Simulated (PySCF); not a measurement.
**Worked example: oscillator strength and radiative lifetime**

Ga(Cl)3(OH2) (Cl₃GaH₂O), SMILES O.[Cl][Ga]([Cl])[Cl] (of its parts, which are bonded in the computed structure), neutral, multiplicity 1.

Coordinates come from a B3LYP-D3(BJ)/def2-SVP optimisation. The structure was generated by enumeration; whether it is a known compound was not checked.

TDDFT-CAM-B3LYP/def2-SVPD in PySCF puts the first singlet state with f over 0.02 at 6.78 eV (vertical), with the transition dipole (0.000, 0.000, 0.589) in atomic units.

Q: Find the oscillator strength, the wavelength and the radiative lifetime that this transition would have in vacuum if emission retraced absorption.

A: 
|μ|² = 0.3469 au, so |μ| = 1.50 D. ΔE = 6.78/27.211 = 0.2492 hartree. f = (2/3) ΔE |μ|² = 0.058 (the program prints 0.058).
λ = 1239.84/6.78 = 183 nm; ν = 54684 cm⁻¹.
Einstein's coefficient A = 0.6670 ν² f s⁻¹ (ν in cm⁻¹) = 1.1e8 s⁻¹, so τ = 1/A = 8.7 ns. This state is S3; the lower singlets have f = 0.001, 0.011. The figure is the radiative limit of this one transition; relaxation, internal conversion, crossing to triplets and a medium change what is measured.
